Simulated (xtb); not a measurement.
The aim was a calculation of H$_{12}$Si$_{5}$, charge +1, doublet, at a GFN2-xTB geometry (a state made from the parent by changing its charge; the spin is typed, not shown lowest), atoms displaced at random by about 0.06 Å a coordinate with GFN2-xTB in xtb 6.7.1.

The xtb input:
```
$ xtb mol.xyz --gfn 2 --chrg 1 --uhf 1 --ohess --alpb c2 --json

# file mol.xyz
17

Si    -0.31107925    -2.21950109    -1.09123684
Si     0.01929392    -0.06275364     0.05665875
Si    -0.38648020     2.03364672    -1.17227598
Si    -1.73322286    -0.12193752     1.60303784
Si     2.33781219     0.02422512     0.62055481
H     -1.62608493    -2.18481741    -1.61063413
H     -0.03536538    -3.29678982    -0.29872178
H      0.67606726    -2.09252895    -2.26348517
H     -0.07441140     3.24473211    -0.33276594
H     -1.82150928     1.97186103    -1.73290527
H      0.63009541     2.02984009    -2.34502099
H     -3.12386543    -0.03592890     1.19207129
H     -1.47336200    -1.28383694     2.43192223
H     -1.37105687     1.19343701     2.42670876
H      2.48081225    -1.00052751     1.35718478
H      3.23988218    -0.00228850    -0.63153514
H      2.47648804     1.29300092     1.43522433
```

The log (banner, timings and long lists left out):

```
   ID    Z sym.   atoms
    1   14 Si     1-5
    2    1 H      6-17

           -------------------------------------------------
          |                Calculation Setup                |
           -------------------------------------------------

########################################################################
[ERROR] Program stopped due to fatal error
-2- Could not setup defaults
-1- solv_model_loadInternalParam: solvent: 'c2' is not parametrized
########################################################################
```

### Question
What went wrong, and how is it mended?

### Answer
The solvent name is misspelt. The program stops before any SCF cycle: `-1- solv_model_loadInternalParam: solvent: 'c2' is not parametrized`. Mend: a solvent from the ALPB list, or none as in the mended run.
```diff
-$ xtb mol.xyz --gfn 2 --chrg 1 --uhf 1 --ohess --alpb c2 --json
+$ xtb mol.xyz --gfn 2 --chrg 1 --uhf 1 --ohess --json
```
The mended run optimises the neopentasilane cation in the gas phase and converges to -14.28597 Eh. Its Hessian has one small imaginary frequency (26i cm⁻¹), so the structure is not a confirmed minimum and needs further optimisation along that mode.
